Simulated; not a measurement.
# Nudged elastic band run: BBrFH3

The input (input.yaml):

```yaml
crystal:
  periodic: [false, false, false]
  atoms:
    - { symbol: B, position_ang: [-0.007082, 0.281826, -0.049235] }
    - { symbol: F, position_ang: [-0.017953, 0.738915, 1.20739] }
    - { symbol: H, position_ang: [1.075436, 0.177594, -0.598319] }
    - { symbol: H, position_ang: [-1.083952, 0.106988, -0.591262] }
    - { symbol: Br, position_ang: [0.091945, -2.608219, 0.830213] }
    - { symbol: H, position_ang: [0.086306, -1.980303, 2.123514] }
basis:
  gaussian: { orbitals: def2-SVP }
hamiltonian:
  xc: pbe
neb:
  order_check: false
  images: 7
  f_tol: 0.03
  max_iterations: 60
  final_atoms:
    - { symbol: B, position_ang: [0.01505666, -0.36430448, -0.07352569] }
    - { symbol: F, position_ang: [0.00832054, 0.12541363, 1.66288449] }
    - { symbol: H, position_ang: [1.06671712, 0.08878333, -0.46010098] }
    - { symbol: H, position_ang: [-1.06826261, 0.01844521, -0.44854633] }
    - { symbol: Br, position_ang: [0.0821205, -2.33328611, 0.33227409] }
    - { symbol: H, position_ang: [0.04074779, -0.81825058, 1.90931541] }
  initial_path:
    images:
      - { positions_ang: [[-0.007082, 0.281826, -0.049235], [-0.017953, 0.738915, 1.20739], [1.075436, 0.177594, -0.598319], [-1.083952, 0.106988, -0.591262], [0.091945, -2.608219, 0.830213], [0.086306, -1.980303, 2.123514]] }
      - { positions_ang: [[-0.00575678, 0.21273301, -0.0353537], [-0.0134616, 0.55079525, 1.32458773], [1.06359612, 0.1368484, -0.59617692], [-1.07119323, 0.08270306, -0.59034427], [0.09443668, -2.5114326, 0.80235215], [0.07707882, -1.75484612, 2.01723602]] }
      - { positions_ang: [[-0.00443157, 0.14364002, -0.02147241], [-0.0089702, 0.36267549, 1.44178546], [1.05175623, 0.09610281, -0.59403484], [-1.05843445, 0.05841812, -0.58942655], [0.09692835, -2.41464619, 0.7744913], [0.06785163, -1.52938924, 1.91095803]] }
      - { positions_ang: [[-0.00310635, 0.07454703, -0.00759111], [-0.0044788, 0.17455574, 1.55898319], [1.03991635, 0.05535721, -0.59189277], [-1.04567568, 0.03413318, -0.58850882], [0.09942003, -2.31785979, 0.74663045], [0.05862445, -1.30393236, 1.80468005]] }
      - { positions_ang: [[-0.00178113, 0.00545403, 0.00629018], [1.26e-05, -0.01356401, 1.67618093], [1.02807646, 0.01461161, -0.58975069], [-1.0329169, 0.00984824, -0.58759109], [0.10191171, -2.22107339, 0.71876961], [0.04939727, -1.07847548, 1.69840207]] }
      - { positions_ang: [[0.00242831, -0.08698559, -0.01366379], [0.00208959, 0.0211804, 1.67285682], [1.03773663, 0.03315454, -0.55733826], [-1.04175333, 0.01199748, -0.5528299], [0.0969639, -2.24912657, 0.62214573], [0.0472349, -1.01341926, 1.7511304]] }
      - { positions_ang: [[0.00663776, -0.17942522, -0.03361775], [0.00416657, 0.05592481, 1.66953271], [1.04739679, 0.05169747, -0.52492583], [-1.05058976, 0.01414672, -0.51806871], [0.0920161, -2.27717975, 0.52552185], [0.04507253, -0.94836303, 1.80385874]] }
      - { positions_ang: [[0.01084721, -0.27186485, -0.05357172], [0.00624355, 0.09066922, 1.6662086], [1.05705696, 0.0702404, -0.4925134], [-1.05942619, 0.01629596, -0.48330752], [0.0870683, -2.30523293, 0.42889797], [0.04291016, -0.8833068, 1.85658707]] }
      - { positions_ang: [[0.01505666, -0.36430448, -0.07352569], [0.00832054, 0.12541363, 1.66288449], [1.06671712, 0.08878333, -0.46010098], [-1.06826261, 0.01844521, -0.44854633], [0.0821205, -2.33328611, 0.33227409], [0.04074779, -0.81825058, 1.90931541]] }
```

Run as:

```bash
$ dft run input.yaml --threads 1 --pin off --max-ram 2048MiB --backend cpu --events-out ev --progress --plain --runs-dir out
```

Output, in part (warnings, iteration lines, the closing report on the highest movable image, with atoms numbered from 0):

```
NEB end point (image 0): max|allowed force component| = 2.230e-2 eV/Å (the criterion of neb.relax_end_points is 1.000e-2)
NEB end point (image 8): max|allowed force component| = 1.662e-2 eV/Å (the criterion of neb.relax_end_points is 1.000e-2)
NEB iter   1: max|band force component| = 5.342e0 eV/Å  barrier→ = 1.8446 eV  barrier← = 1.3224 eV  Δτ_max = 0.1990 Å  (216 SCF iters)
NEB iter   2: max|band force component| = 2.699e0 eV/Å  barrier→ = 0.8897 eV  barrier← = 0.3676 eV  Δτ_max = 0.1518 Å  (209 SCF iters)
NEB iter   3: max|band force component| = 1.644e0 eV/Å  barrier→ = 0.7556 eV  barrier← = 0.2335 eV  Δτ_max = 0.2000 Å  (197 SCF iters)
NEB iter   4: max|band force component| = 3.609e0 eV/Å  barrier→ = 0.9955 eV  barrier← = 0.4734 eV  Δτ_max = 0.0992 Å  (203 SCF iters)
NEB iter   5: max|band force component| = 1.503e0 eV/Å  barrier→ = 0.7978 eV  barrier← = 0.2756 eV  Δτ_max = 0.0787 Å  (188 SCF iters)
NEB iter   6: max|band force component| = 9.230e-1 eV/Å  barrier→ = 0.7371 eV  barrier← = 0.2150 eV  Δτ_max = 0.1193 Å  (188 SCF iters)
NEB iter   7: max|band force component| = 7.017e-1 eV/Å  barrier→ = 0.6585 eV  barrier← = 0.1363 eV  Δτ_max = 0.0623 Å  (192 SCF iters)
NEB iter   8: max|band force component| = 2.730e-1 eV/Å  barrier→ = 0.6428 eV  barrier← = 0.1207 eV  CI = image 6  Δτ_max = 0.0436 Å  (186 SCF iters)
NEB iter   9: max|band force component| = 3.949e-1 eV/Å  barrier→ = 0.6427 eV  barrier← = 0.1206 eV  CI = image 6  Δτ_max = 0.0221 Å  (186 SCF iters)
NEB iter  10: max|band force component| = 2.249e-1 eV/Å  barrier→ = 0.6426 eV  barrier← = 0.1205 eV  CI = image 6  Δτ_max = 0.0222 Å  (181 SCF iters)
NEB iter  11: max|band force component| = 2.150e-1 eV/Å  barrier→ = 0.6427 eV  barrier← = 0.1205 eV  CI = image 6  Δτ_max = 0.0220 Å  (160 SCF iters)
NEB iter  12: max|band force component| = 1.211e-2 eV/Å  barrier→ = 0.6427 eV  barrier← = 0.1205 eV  CI = image 6  Δτ_max = 0.0000 Å  (325 SCF iters)
Total energy: -73462.92390172 eV, -2699.7126584300 hartree
Atom 0 at     0.010266    -0.190212     0.042100 Å, force    -0.007480     0.002022     0.005423 eV/Å
Atom 1 at     0.005789     0.159720     1.548389 Å, force     0.002003     0.002562    -0.003863 eV/Å
Atom 2 at     1.070895     0.089439    -0.465164 Å, force     0.001476     0.000049     0.000421 eV/Å
Atom 3 at    -1.072131     0.018287    -0.453789 Å, force     0.003643    -0.001452    -0.000517 eV/Å
Atom 4 at     0.083636    -2.318343     0.575193 Å, force     0.000060    -0.000169     0.000283 eV/Å
Atom 5 at     0.046245    -1.042091     1.675573 Å, force     0.000298    -0.003013    -0.001746 eV/Å
Dipole moment:     0.003789    -0.087367     0.156331 e Å
```

The run converged. A vibrational analysis at the climbing image gives one clearly imaginary mode, 646i cm⁻¹: a first-order saddle point. The orbitals stay closed-shell, which can raise the energy where a bond breaks towards radicals; this wasn't checked here.

Final band (atoms are numbered from 1 in the order of the input):

| image | path coordinate (Å) | energy (eV) | Br5–H6 (Å) | B1–Br5 (Å) | F2–H6 (Å) |
| --- | --- | --- | --- | --- | --- |
| 0 | 0.00 | 0.00 | 1.44 | 3.02 | 2.87 |
| 1 | 0.25 | 0.01 | 1.44 | 3.00 | 2.55 |
| 2 | 0.50 | 0.03 | 1.44 | 2.92 | 2.28 |
| 3 | 0.75 | 0.09 | 1.44 | 2.75 | 2.02 |
| 4 | 1.00 | 0.24 | 1.46 | 2.55 | 1.75 |
| 5 | 1.25 | 0.49 | 1.53 | 2.35 | 1.48 |
| 6 | 1.50 | 0.64 | 1.69 | 2.20 | 1.21 |
| 7 | 1.74 | 0.56 | 1.92 | 2.08 | 1.04 |
| 8 | 1.98 | 0.52 | 2.19 | 2.01 | 0.98 |

The run took 2.3 min on 1 thread of Arm Neoverse V2, with other jobs on the host, peak memory 0.16 GiB.
